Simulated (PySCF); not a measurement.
Al2(mu-F)2(OH)4 (Al2F2H4O4), SMILES [OH][Al]([OH])[F].[OH][Al]([OH])[F] (of the two monomers; the molecule is their bridged dimer), neutral, multiplicity 1.

Coordinates come from a B3LYP-D3(BJ)/def2-SVP optimisation. The isomer is the one that the SMILES or the coordinates give; other isomers of the formula were not compared. One conformer was computed; it need not be the lowest.

All values below come from CAM-B3LYP/def2-TZVP (PySCF).

Isolated molecule, no solvent.

### Question
Estimate the frontier levels, gap, dipole moment. (The exact figures need the calculation; the answer reports its results.)

### Answer

The highest occupied level is -10.57 eV, the lowest empty level comes out as 0.40 eV and the orbital gap is 10.97 eV. The dipole moment comes out as 0.00 D and the quadrupole, principal values (traceless, Buckingham form, about the centre of nuclear charge) is -4.09, -2.90, 6.99 D·Å.
